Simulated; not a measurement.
A structure relaxed at PBE0-D4/def2-TZVP, charge 0, multiplicity 1:

```xyz
11

N    -0.788    1.185    1.004
C     0.129    0.219    1.267
C     0.601   -0.707    0.408
Si    0.113   -0.916   -1.337
I     0.328    1.210   -2.601
H    -0.968    1.436    0.044
H    -0.893    1.931    1.667
H     0.471    0.218    2.299
H     1.340   -1.396    0.802
H     0.981   -1.905   -2.018
H    -1.314   -1.275   -1.535
```

**Question.** Give its formula and SMILES.

**Answer.** C2H6INSi, `N/C=C\[SiH2]I`.

**Question.** Summarise the bond lengths by kind.

**Answer.** 1 × C–N 1.357 Å; 2 × H–N 1.003 to 1.009 Å; 1 × C–C 1.349 Å; 2 × C–H 1.085 to 1.088 Å; 1 × C–Si 1.824 Å; 1 × I–Si 2.482 Å; 2 × H–Si 1.482 to 1.485 Å.

Results of the Gaussian-basis code of the program.

Wall-clock time of a run on this molecule (11 atoms): PBE0-D4/def2-TZVP relaxation, 45 s. It ran on 4 threads of Arm Neoverse V1. The host was shared, so the time is rough. The program was a development build.
